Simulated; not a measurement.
Sum of <r^2> over all electrons (bohr^2) across the periodic table, ions of charge +2 in their NIST ground configurations, period by period with the f blocks last; some elements are not shown. All-electron calculation, Dirac Kohn-Sham, PBE, spin-unpolarised, spherical densities, finite nucleus; open shells fill j = l - 1/2 first; Fermi nuclear charge, rms radius of each element as measured or else 0.836 A^(1/3) + 0.57 fm. Program: a radial shooting solver on a logarithmic mesh with Libxc functionals.

Be 0.474  B 3.45  C 4.57  N 4.99  O 5.13  F 5.12  Ne 5.05
Mg 4.80  Al 9.29  Si 11.7  P 13.9  S 15.0  Cl 15.5  Ar 15.6
K 15.5  Ca 15.3  Sc 16.3  Ti 16.7  V 16.9  Cr 16.8  Mn 16.6  Fe 16.4  Co 16.2  Ni 15.9  Cu 15.6  Zn 15.3  Ga 17.8  Ge 19.6  As 22.2  Se 23.9  Br 25.0  Kr 25.7
Rb 26.1  Sr 26.2  Zr 30.3  Nb 31.0  Mo 31.2  Tc 31.2  Ru 31.1  Rh 30.8  Pd 30.4  Ag 30.0  Cd 29.6  In 32.3  Sn 34.4  Sb 37.6  Te 39.8  I 41.5  Xe 42.7
Cs 43.5  Ba 44.0  Lu 42.7  Hf 40.1  Ta 41.1  W 41.7  Re 42.2  Os 42.4  Ir 42.5  Pt 42.4  Au 42.3  Hg 42.1  Tl 44.2  Pb 45.9  Bi 48.8  Po 50.9  At 53.5  Rn 55.4
Fr 56.7  Ra 57.8  Lr 57.0  Rf 61.4  Db 59.8  Sg 60.4  Bh 60.8  Hs 61.3
La 47.4  Ce 43.3  Pr 42.7  Nd 42.1  Pm 41.4  Sm 40.8  Eu 40.1  Gd 42.5  Tb 38.9  Dy 38.3  Ho 37.7  Er 37.2  Tm 36.7  Yb 36.1
Ac 67.9  Th 62.6  Pa 62.2  U 58.3  Np 57.6  Pu 56.9  Am 56.2  Cm 55.5  Bk 54.8  Cf 54.1  Es 53.4  Fm 52.7  Md 52.0  No 51.4

Timing: 103 timed runs behind this took 0.03 to 3.4 s of wall time each (median 0.15 s), on one thread (processor not recorded).
